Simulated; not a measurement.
Results of a calculation; reference values are marked as such.
Minus the highest occupied eigenvalue as an estimate of the ionisation energy, Po80+ to Po83+. The LB94 potential has the -1/r tail that LDA and GGA lack but no energy functional. Code: a radial shooting solver on a logarithmic mesh with Libxc functionals. Model: scalar-relativistic Kohn-Sham, LB94 model potential, spin-polarised, spherical densities, finite nucleus; open shells are filled with parallel spins first (spin-orbit coupling, left out, can overturn this in heavy ions); Fermi nuclear charge, rms radius 5.5628 fm.

| species | configuration | HOMO | -e(HOMO) (eV) | <r> (bohr) | IE, NIST (eV) | kind |
|---|---|---|---|---|---|---|
| Po80+ | [He] 2s2 | 2s | 26053 | 0.0629 | 25990 | theory |
| Po81+ | [He] 2s1 | 2s up | 26446 | 0.0627 | 26390.4 | theory |
| Po82+ | [He] | 1s | 105306 | 0.0155 | 105064.3 | theory |
| Po83+ | 1s1 | 1s up | 106985 | 0.0154 | 106983.4 | theory |

Reference values: NIST Atomic Spectra Database (exp. = measured, semi-emp. = semi-empirical, theory = theoretical value adopted there).

Timing: 4 timed runs behind this took 0.02 to 0.05 s of wall time each, on one thread (processor not recorded).
